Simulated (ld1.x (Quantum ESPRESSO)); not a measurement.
**As: TM pseudisation with PBE, scalar-relativistic reference atom.**

Input for ld1.x (Quantum ESPRESSO) 7.5:

```
&input
   title='As', zed=33., rel=1, dft='PBE', iswitch=3,
   config='[Ar] 3d10 4s2 4p2',
   nld=3, rlderiv=1.40, eminld=-13.0, emaxld=5.0, deld=0.04
 /
 &inputp
   pseudotype=2, tm=.true., lloc=0,
   nlcc=.true.,
   file_pseudopw='As.UPF', file_wfcaegen='ae.wfc', file_wfcncgen='nc.wfc', file_beta='beta', file_chi='chi'
 /
3
3P  2  1   6.00   0.00  0.30  0.30  0.0
3D  3  2  10.00   0.00  0.80  0.80  0.0
4S  1  0   2.00   0.00  1.30  1.30  0.0
 &test
   configts(1)='3p6 3d10 4s2 4p2'
 /
```

Command:

```bash
ld1.x < As.in > As.out
```

Output (shortened: banner, matrices, multipoles, cross overlaps and the repeated all-electron block are left out):

```
[... start of the log left out ...]

     ------------------------ End of All-electron run ------------------------

     --------------------- Generating NC pseudopotential ---------------------

      Generating local pot.: lloc=0, matching radius rcloc =   1.3000

      Computing core charge for nlcc:

       r > 0.27 : true rho core
       r < 0.27 : rho core = a sin(br)/r    a= 120.69  b=   9.61

      Integrated core pseudo-charge :   8.62

      Wfc   3P  rcut= 0.302  Using Troullier-Martins method

      Wfc   3D  rcut= 0.801  Using Troullier-Martins method

       Warning: n=2, l=1 expected 0 nodes, found 1
       Setting wfc to zero for this iteration
       (This warning will only be printed once per wavefunction)

     ------------------- End of pseudopotential generation -------------------

     Computing logarithmic derivative in   1.39761

       Warning: n=3, l=2 expected 0 nodes, found 1
       Setting wfc to zero for this iteration
       (This warning will only be printed once per wavefunction)

 %%%%%%%%%%%%%%%%%%%%%%%%%%%%%%%%%%%%%%%%%%%%%%%%%%%%%%%%%%%%%%%%%%%%%%%%%%%%%%
     Error in routine run_pseudo (1):
     Errors in PS-KS equation
 %%%%%%%%%%%%%%%%%%%%%%%%%%%%%%%%%%%%%%%%%%%%%%%%%%%%%%%%%%%%%%%%%%%%%%%%%%%%%%

     stopping ...
```

The run stopped because the pseudo-atom solver did not find the valence states with the expected number of nodes, which is the usual sign of a ghost state.

The run took about 0.67 s on one core of a shared server CPU.
